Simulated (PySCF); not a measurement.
HIn, charge +2, triplet, at the geometry of the source list (a state made from the parent by changing its charge; the spin is typed, not shown lowest) (core potentials on In); PBE/def2-TZVP (PySCF).

PySCF was given this input:
```python
from pyscf import gto, scf, dft

mol = gto.Mole()
mol.atom = '''
    In    0.54800000    0.16620000   -0.80130000
    H    -0.54800000   -0.16620000    0.80130000
'''
mol.basis = 'def2-tzvp'
mol.ecp = {'In': 'def2-tzvp'}
mol.charge = 2
mol.spin = 2
mol.verbose = 3
mol.build()

mf = dft.UKS(mol)
mf.xc = 'pbe'
mf.kernel()
mf.analyze()
```

Predict the main parts of the log of this PySCF run.


```
converged SCF energy = -189.7099364796  <S^2> = 2.0007879  2S+1 = 3.0005252
**** MO energy ****
                             alpha | beta                alpha | beta
MO #1   energy= -5.11145805689385  | -5.10775477376714  occ= 1 | 1
MO #2   energy= -3.5529626293516   | -3.54877414599945  occ= 1 | 1
MO #3   energy= -3.55296262582345  | -3.54877414294867  occ= 1 | 1
MO #4   energy= -3.55103817859568  | -3.54555146917001  occ= 1 | 1
MO #5   energy= -1.31848011614859  | -1.30449244463484  occ= 1 | 1
MO #6   energy= -1.31553973289366  | -1.30449244158701  occ= 1 | 1
MO #7   energy= -1.31553972938753  | -1.30310954885677  occ= 1 | 1
MO #8   energy= -1.31466387504815  | -1.30247989812577  occ= 1 | 1
MO #9   energy= -1.31466386952515  | -1.30247989117777  occ= 1 | 1
MO #10  energy= -0.936814656694565 | -0.851176930833881 occ= 1 | 0
MO #11  energy= -0.777299885754592 | -0.626260840223894 occ= 1 | 0
MO #12  energy= -0.602934701202762 | -0.558690926017208 occ= 0 | 0
MO #13  energy= -0.602934682680696 | -0.558690914026562 occ= 0 | 0
MO #14  energy= -0.508826474906446 | -0.378620541644269 occ= 0 | 0
MO #15  energy= -0.314551641793794 | -0.257092897215047 occ= 0 | 0
MO #16  energy= -0.314551554320577 | -0.254713701717021 occ= 0 | 0
MO #17  energy= -0.310055163791583 | -0.254713661287478 occ= 0 | 0
MO #18  energy= -0.287189825753283 | -0.243170846352179 occ= 0 | 0
MO #19  energy= -0.287189813477989 | -0.243170815454015 occ= 0 | 0

WARN: System has nonzero charge 2; the dipole moment is origin-dependent.
Location of origin: [0. 0. 0.]

Dipole moment(X, Y, Z, Debye):  3.86382,  1.17184, -5.64978
```
